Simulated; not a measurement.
The gradient vanishes at this geometry of CH7Si2 (charge +1), reached from a start meant as [CH7Si2]+, here in pieces CH4Si + H3Si.

```xyz
10

Si     2.5569    -0.0004     0.0000
C      0.8428     0.0000     0.0000
Si    -2.6458     0.0004     0.0000
H      3.3253    -1.2494     0.0000
H      3.3259     1.2482     0.0000
H      0.2965     0.9349     0.0000
H      0.2962    -0.9347     0.0000
H     -4.1081     0.0005     0.0000
H     -1.9450    -1.2769     0.0000
H     -1.9448     1.2775     0.0000
```
Charge +1, spin multiplicity 1.

Minimum or saddle, according to frozen-core MP2/def2-TZVP, restricted as run?

Saddle of order 3, 204i, 79i, 64i cm⁻¹. Modes (cm⁻¹): 204i, 79i, 64i, 37, 94, 204 (the lowest ones). The lowest imaginary mode moves mainly H8, H9, H10. Stepping along it and relaxing lowers the energy by 82.2 kcal/mol: it rearranges (formed Si1–Si3, Si1–H8, C2–Si3), and the point group is then C2v (minimum). The intended structure (bonds 2 C–H, 2 C–Si, 5 H–Si) lies 11.2 kcal/mol higher at this level. At the first point: Which piece holds the charge is not read from the run.
